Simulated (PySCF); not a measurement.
C₆H₁₈Al₂, singlet, geometry from GFN2-xTB (such geometries of metal compounds can be far from the true shape), with bond 8-7 at 1.3 times its length; DF-SVWN5/def2-SV(P) (PySCF).

PySCF was given this input:
```python
from pyscf import gto, scf, dft

mol = gto.Mole()
mol.atom = '''
    Al    1.30599286   -0.08017043    0.01531952
    Al   -1.30736657    0.08023569    0.00588035
    C     0.00057268    1.71120232   -0.42557750
    H     0.86744926    2.19976684    0.04693203
    H    -0.82879450    2.41348977   -0.24263671
    H     0.18047921    1.76550910   -1.50893771
    C     1.89649840    0.01391851    1.91168288
    H     2.02858669   -1.25833283    2.53497634
    H     1.23044911    0.59948281    2.55325096
    H     2.88311713    0.48529869    1.98551552
    C     2.64066906   -0.01671190   -1.46120642
    H     3.37124156   -0.82816706   -1.36730248
    H     3.23062863    0.90714505   -1.45569230
    H     2.22105639   -0.10462188   -2.46943529
    C     0.00123207   -1.70726679   -0.44013061
    H    -0.86805000   -2.19964010    0.02397886
    H     0.82957574   -2.41122777   -0.25911420
    H    -0.17327223   -1.75234429   -1.52479733
    C    -1.90585777   -0.03170777    1.89851792
    H    -2.87645765   -0.53576786    1.96889671
    H    -2.04230282    0.94360784    2.37617745
    H    -1.22317578   -0.59380582    2.54360432
    C    -2.63190575    0.03050754   -1.48011790
    H    -3.22091924   -0.89390715   -1.48852803
    H    -2.20460380    0.12908879   -2.48414934
    H    -3.36391944    0.84032987   -1.38351006
'''
mol.basis = 'def2-sv(p)'
mol.verbose = 4
mol.build()

mf = dft.RKS(mol)
mf.xc = 'lda,vwn'
mf.level_shift = 0.1
mf.max_cycle = 100
mf = mf.density_fit(auxbasis='def2-universal-jkfit')
mf.kernel()
mf.analyze()
```

It wrote (shortened):

```
PySCF version 2.14.0

[INPUT] verbose = 4
[INPUT] num. atoms = 26
[INPUT] num. electrons = 80
[INPUT] charge = 0
[INPUT] spin (= nelec alpha-beta = 2S) = 0
[INPUT] symmetry False subgroup None
[INPUT] Mole.unit = angstrom
[INPUT] Symbol           X                Y                Z      unit          X                Y                Z       unit  Magmom
[INPUT]  1 Al     1.305992860000  -0.080170430000   0.015319520000 AA    2.467968826037  -0.151500155989   0.028949697160 Bohr   0.0
[INPUT]  2 Al    -1.307366570000   0.080235690000   0.005880350000 AA   -2.470564761712   0.151623479516   0.011112251017 Bohr   0.0
[INPUT]  3 C      0.000572680000   1.711202320000  -0.425577500000 AA    0.001082208357   3.233703728520  -0.804224919777 Bohr   0.0
[INPUT]  4 H      0.867449260000   2.199766840000   0.046932030000 AA    1.639241528357   4.156956865500   0.088688683170 Bohr   0.0
[INPUT]  5 H     -0.828794500000   2.413489770000  -0.242636710000 AA   -1.566194618546   4.560834669740  -0.458516929666 Bohr   0.0
[INPUT]  6 H      0.180479210000   1.765509100000  -1.508937710000 AA    0.341056278078   3.336328669427  -2.851479010928 Bohr   0.0
[INPUT]  7 C      1.896498400000   0.013918510000   1.911682880000 AA    3.583862571676   0.026302171962   3.612557080220 Bohr   0.0
[INPUT]  8 H      2.028586690000  -1.258332830000   2.534976340000 AA    3.833473264038  -2.377904422249   4.790411014852 Bohr   0.0
[INPUT]  9 H      1.230449110000   0.599482810000   2.553250960000 AA    2.325211828115   1.132858327285   4.824945041683 Bohr   0.0
[INPUT] 10 H      2.883117130000   0.485298690000   1.985515520000 AA    5.448301760742   0.917081612710   3.752080548873 Bohr   0.0
[INPUT] 11 C      2.640669060000  -0.016711900000  -1.461206420000 AA    4.990141309013  -0.031580914021  -2.761279945256 Bohr   0.0
[INPUT] 12 H      3.371241560000  -0.828167060000  -1.367302480000 AA    6.370723248151  -1.565008928786  -2.583827216639 Bohr   0.0
[INPUT] 13 H      3.230628630000   0.907145050000  -1.455692300000 AA    6.105003320879   1.714255699755  -2.750859768638 Bohr   0.0
[INPUT] 14 H      2.221056390000  -0.104621880000  -2.469435290000 AA    4.197188284315  -0.197706699837  -4.666556380436 Bohr   0.0
[INPUT] 15 C      0.001232070000  -1.707266790000  -0.440130610000 AA    0.002328274866  -3.226266654665  -0.831726311938 Bohr   0.0
[INPUT] 16 H     -0.868050000000  -2.199640100000   0.023978860000 AA   -1.640376762429  -4.156717361611   0.045313478179 Bohr   0.0
[INPUT] 17 H      0.829575740000  -2.411227770000  -0.259114200000 AA    1.567670948183  -4.556560109246  -0.489654872986 Bohr   0.0
[INPUT] 18 H     -0.173272230000  -1.752344290000  -1.524797330000 AA   -0.327437059693  -3.311450784045  -2.881449349168 Bohr   0.0
[INPUT] 19 C     -1.905857770000  -0.031707770000   1.898517920000 AA   -3.601549217674  -0.059919001321   3.587678911379 Bohr   0.0
[INPUT] 20 H     -2.876457650000  -0.535767860000   1.968896710000 AA   -5.435717167410  -1.012454521744   3.720675549457 Bohr   0.0
[INPUT] 21 H     -2.042302820000   0.943607840000   2.376177450000 AA   -3.859392993227   1.783160386592   4.490324603867 Bohr   0.0
[INPUT] 22 H     -1.223175780000  -0.593805820000   2.543604320000 AA   -2.311467226401  -1.122130370973   4.806715534061 Bohr   0.0
[INPUT] 23 C     -2.631905750000   0.030507540000  -1.480117900000 AA   -4.973581053168   0.057650895334  -2.797017463066 Bohr   0.0
[INPUT] 24 H     -3.220919240000  -0.893907150000  -1.488528030000 AA   -6.086655232942  -1.689239694290  -2.812910305438 Bohr   0.0
[INPUT] 25 H     -2.204603800000   0.129088790000  -2.484149340000 AA   -4.166097395175   0.243942458851  -4.694361905119 Bohr   0.0
[INPUT] 26 H     -3.363919440000   0.840329870000  -1.383510060000 AA   -6.356886446700   1.587993308591  -2.614455103981 Bohr   0.0

nuclear repulsion = 534.414816426301
number of shells = 88
number of NR pGTOs = 288
number of NR cGTOs = 156
basis = def2-sv(p)
ecp = {}

******** <class 'pyscf.df.df_jk.DFRKS'> ********
method = DFRKS
initial guess = minao
damping factor = 0
level_shift factor = 0.1
DIIS = <class 'pyscf.scf.diis.CDIIS'>
diis_start_cycle = 1
diis_space = 8
diis_damp = 0
SCF conv_tol = 1e-09
SCF conv_tol_grad = None
SCF max_cycles = 100
direct_scf = False
XC library pyscf.dft.libxc version 7.1.2
    S. Lehtola, C. Steigemann, M. J. T. Oliveira, and M. A. L. Marques,  SoftwareX 7, 1–5 (2018)
XC functionals = lda,vwn
    P. A. M. Dirac,  Math. Proc. Cambridge Philos. Soc. 26, 376 (1930)
    F. Bloch,  Z. Phys. 57, 545 (1929)
    S. H. Vosko, L. Wilk, and M. Nusair,  Can. J. Phys. 58, 1200 (1980)
radial grids:
    Treutler-Ahlrichs [JCP 102, 346 (1995); DOI:10.1063/1.469408] (M4) radial grids

becke partition: Becke, JCP 88, 2547 (1988); DOI:10.1063/1.454033
pruning grids: <function nwchem_prune>
grids dens level: 3
symmetrized grids: False
atomic radii adjust function: <function treutler_atomic_radii_adjust>
small_rho_cutoff = 0
Set gradient conv threshold to 3.16228e-05
Initial guess from minao.
tot grids = 299616
init E= -719.20400812154
  HOMO = -0.276775338037349  LUMO = 0.0174617537251605  gap/eV = 8.00660
cycle= 1 E= -719.348122816799  delta_E= -0.144  |g|= 0.874  |ddm|= 4.73
  HOMO = -0.126894964107509  LUMO = 0.128272360613579  gap/eV = 6.94346
cycle= 2 E= -719.238455314005  delta_E= 0.11  |g|= 1.08  |ddm|= 2.04
  HOMO = -0.227805519620736  LUMO = 0.0895684716934282  gap/eV = 8.63619
cycle= 3 E= -719.550806544614  delta_E= -0.312  |g|= 0.143  |ddm|= 0.877
  HOMO = -0.227476991626634  LUMO = 0.091521355488231  gap/eV = 8.68039
cycle= 4 E= -719.556791373926  delta_E= -0.00598  |g|= 0.0277  |ddm|= 0.183
  HOMO = -0.228222595068162  LUMO = 0.0906504068944214  gap/eV = 8.67698
cycle= 5 E= -719.55701625909  delta_E= -0.000225  |g|= 0.00647  |ddm|= 0.0437
  HOMO = -0.227521961939583  LUMO = 0.0908449478082094  gap/eV = 8.66320
cycle= 6 E= -719.55702712466  delta_E= -1.09e-05  |g|= 0.00223  |ddm|= 0.00873
  HOMO = -0.227226333193421  LUMO = 0.0910100701050425  gap/eV = 8.65965
cycle= 7 E= -719.557028479905  delta_E= -1.36e-06  |g|= 0.000614  |ddm|= 0.00316
  HOMO = -0.227218637117212  LUMO = 0.0910562190785771  gap/eV = 8.66070
cycle= 8 E= -719.557028576569  delta_E= -9.67e-08  |g|= 0.000196  |ddm|= 0.000806
  HOMO = -0.227226622848851  LUMO = 0.0910487880676993  gap/eV = 8.66072
cycle= 9 E= -719.557028587365  delta_E= -1.08e-08  |g|= 3.17e-05  |ddm|= 0.000258
  HOMO = -0.22722533439726  LUMO = 0.0910475359189284  gap/eV = 8.66065
cycle= 10 E= -719.557028587715  delta_E= -3.49e-10  |g|= 6.91e-06  |ddm|= 5.33e-05
  HOMO = -0.227225050787723  LUMO = -0.00895305915237143  gap/eV = 5.93948
Extra cycle  E= -719.557028587706  delta_E= 8.87e-12  |g|= 9.29e-06  |ddm|= 2.59e-05
converged SCF energy = -719.557028587706
**** SCF Summaries ****
Total Energy =                        -719.557028587706100
Nuclear Repulsion Energy =             534.414816426300604
One-electron Energy =                -2057.094089259718203
Two-electron Energy =                  803.122244245711386
Two-electron Coulomb Energy =          875.020699906203390
DFT Exchange-Correlation Energy =      -71.898455660492047
HOMO-LUMO gap [eV] =                     5.939483421743766
**** MO energy ****
MO #1   energy= -55.0855012423212  occ= 2
MO #2   energy= -55.0841628400599  occ= 2
MO #3   energy= -9.77859482512956  occ= 2
MO #4   energy= -9.77694827327426  occ= 2
MO #5   energy= -9.76425998355976  occ= 2
MO #6   energy= -9.74119126731065  occ= 2
MO #7   energy= -9.7406646678583   occ= 2
MO #8   energy= -9.73601420010312  occ= 2
MO #9   energy= -3.87983397968572  occ= 2
MO #10  energy= -3.87860020816779  occ= 2
MO #11  energy= -2.51616108843722  occ= 2
MO #12  energy= -2.51497480948478  occ= 2
MO #13  energy= -2.51289643467118  occ= 2
MO #14  energy= -2.51157541221681  occ= 2
MO #15  energy= -2.50935999495927  occ= 2
MO #16  energy= -2.50805424637331  occ= 2
MO #17  energy= -0.638437455561922 occ= 2
MO #18  energy= -0.624189434508041 occ= 2
MO #19  energy= -0.590376138770148 occ= 2
MO #20  energy= -0.586509567241312 occ= 2
MO #21  energy= -0.582084299519828 occ= 2
MO #22  energy= -0.567993180656014 occ= 2
MO #23  energy= -0.39707496818296  occ= 2
MO #24  energy= -0.392880742338697 occ= 2
MO #25  energy= -0.381492794691895 occ= 2
MO #26  energy= -0.368391972539214 occ= 2
MO #27  energy= -0.363885254672823 occ= 2
MO #28  energy= -0.342887950787322 occ= 2
MO #29  energy= -0.337208190140453 occ= 2
MO #30  energy= -0.335874356483422 occ= 2
MO #31  energy= -0.329647300930093 occ= 2
MO #32  energy= -0.327883692520493 occ= 2
MO #33  energy= -0.327410622986119 occ= 2
MO #34  energy= -0.322422984283782 occ= 2
MO #35  energy= -0.299690908662631 occ= 2
MO #36  energy= -0.278481577562575 occ= 2
MO #37  energy= -0.254065569134389 occ= 2
MO #38  energy= -0.252489815518673 occ= 2
MO #39  energy= -0.23141690675198  occ= 2
MO #40  energy= -0.227225050787723 occ= 2
MO #41  energy= -0.00895305915237143 occ= 0
MO #42  energy= 0.00792215775820138 occ= 0
MO #43  energy= 0.0137271842874394 occ= 0
MO #44  energy= 0.0195742480505321 occ= 0
MO #45  energy= 0.0288542945366039 occ= 0
MO #46  energy= 0.0323949425112167 occ= 0
MO #47  energy= 0.0406843544476163 occ= 0
MO #48  energy= 0.0586383872775116 occ= 0
 ** Mulliken pop on meta-lowdin orthogonal AOs  **
 ** Mulliken pop  **
 ** Mulliken atomic charges  **
charge of    0Al =      0.65899
charge of    1Al =      0.66508
charge of    2C =     -0.59559
charge of    3H =      0.14734
charge of    4H =      0.15521
charge of    5H =      0.13242
charge of    6C =     -0.54626
charge of    7H =      0.06360
charge of    8H =      0.11693
charge of    9H =      0.11716
charge of   10C =     -0.59636
charge of   11H =      0.11847
charge of   12H =      0.11499
charge of   13H =      0.11107
charge of   14C =     -0.59452
charge of   15H =      0.14824
charge of   16H =      0.15566
charge of   17H =      0.13124
charge of   18C =     -0.59973
charge of   19H =      0.11604
charge of   20H =      0.11567
charge of   21H =      0.11716
charge of   22C =     -0.59630
charge of   23H =      0.11538
charge of   24H =      0.11042
charge of   25H =      0.11767
Dipole moment(X, Y, Z, Debye): -0.03874,  0.19429, -0.71971
```
